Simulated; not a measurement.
System: BNH₄, net charge 0, triplet state. SMILES of the parent species: BN
Geometry from a B3LYP-D3(BJ)/def2-TZVP optimisation:
```
N
H 1 1.0113
H 1 1.0168 2 112.37
B 1 1.4430 2 123.77 3 -180.00
H 4 1.2379 1 114.25 2 124.29
H 4 1.2379 5 97.76 1 -121.07
```
Charge 0, spin multiplicity 3.

Parts of the frozen-core correlation energy in cc-pVDZ (hartree). Frozen orbitals: 2; correlated occupied orbitals by spin: 7 and 5; virtual: 39 and 41.

```json
[
 {"term": "reference (HF)", "value": "-81.34604"},
 {"term": "MP2 opposite-spin", "value": "-0.18959"},
 {"term": "MP2 same-spin", "value": "-0.05520"},
 {"term": "CCSD correlation", "value": "-0.28275"},
 {"term": "(T)", "value": "-0.00767"},
 {"term": "CCSDT minus CCSD(T)", "value": "-0.00105"},
 {"term": "T1 diagnostic", "value": "0.043"},
 {"term": "largest doubles amplitude", "value": "0.046"},
 {"term": "<S^2> of the reference", "value": "2.018"}
]
```
